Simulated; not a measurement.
The uranium ion U20+, configuration [Xe] 4f14 5d4. All-electron calculation, scalar-relativistic Kohn-Sham, LDA (Slater exchange, VWN5 correlation), spin-polarised, spherical densities, finite nucleus; open shells are filled with parallel spins first (spin-orbit coupling, left out, can overturn this in heavy ions); Fermi nuclear charge, rms radius 5.8571 fm. Program: a radial shooting solver on a logarithmic mesh with Libxc functionals.

Normalised radial functions P(r) = r R(r), r in bohr:

r           5p up    5d up
0.001598   0.0120   0.0001
0.002384   0.0227   0.0003
0.003556   0.0423   0.0008
0.005305   0.0774   0.0024
0.007914   0.1368   0.0068
0.01181    0.2278   0.0188
0.01761    0.3430   0.0491
0.02628    0.4307   0.1189
0.0392     0.3687   0.2545
0.05848    0.0241   0.4473
0.08794   -0.4846   0.5562
0.1312    -0.4981   0.2748
0.1957     0.3514  -0.4366
0.292      0.8310  -0.7666
0.4356    -0.3183   0.1113
0.6498    -1.4349   1.2398
0.9694    -0.9032   1.0738
1.446     -0.1554   0.2838
2.157     -0.0051   0.0169

5p up: eigenvalue -601.21 eV, 3 radial nodes at r = 0.0596, 0.170, 0.402 bohr, <r> = 0.710 bohr, 90 % of the charge inside 0.999 bohr. 5d up: eigenvalue -481.49 eV, 2 radial nodes at r = 0.155, 0.421 bohr, <r> = 0.787 bohr, 90 % of the charge inside 1.12 bohr.

Run time: the run behind this needed 0.27 s on one thread (processor not recorded).
